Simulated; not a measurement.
Pu XLVIII, configuration [Kr] 4d10 4f1. Method: scalar-relativistic Kohn-Sham, PBE, spin-unpolarised, spherical densities, point nucleus; computed with a radial shooting solver on a logarithmic mesh with Libxc functionals.

Unscreened Slater integrals over Kohn-Sham orbitals (cm^-1). Empty in this configuration: 5s.

integral    value
F0(4f,4f)  690990
F2(4f,4f)  372150
F4(4f,4f)  244510
F6(4f,4f)  179470
F0(4f,4d)  654050
F2(4f,4d)  325530
F4(4f,4d)  211280
G1(4f,4d)  325840
G3(4f,4d)  227670
G5(4f,4d)  168180
F0(4f,4p)  654510
F2(4f,4p)  329760
G2(4f,4p)  256530
G4(4f,4p)  189860
F0(4f,4s)  676270
G3(4f,4s)  238810
F0(4f,5s)  456340
G3(4f,5s)   47424
F0(4d,4d)  634090
F2(4d,4d)  322730
F4(4d,4d)  219800
F0(4d,4p)  633740
F2(4d,4p)  324090
G1(4d,4p)  403320
G3(4d,4p)  258300
F0(4d,4s)  651460
G2(4d,4s)  324580
F0(4d,5s)  449320
G2(4d,5s)   53317
F0(4p,4p)  635210
F2(4p,4p)  330110
F0(4p,4s)  652550
G1(4p,4s)  436010
F0(4p,5s)  449560
G1(4p,5s)   46987
F0(4s,4s)  672260
F0(4s,5s)  455160
G0(4s,5s)   34157
F0(5s,5s)  380200

Derived for the open shells (J is the average intra-shell exchange parameter used in DFT+U). 4f: F4/F2 = 0.657, F6/F2 = 0.482, J = (286 F2 + 195 F4 + 250 F6)/6435 = 30920 cm^-1.

Cost: the run behind this took 0.17 s (wall time) on one thread (processor not recorded).
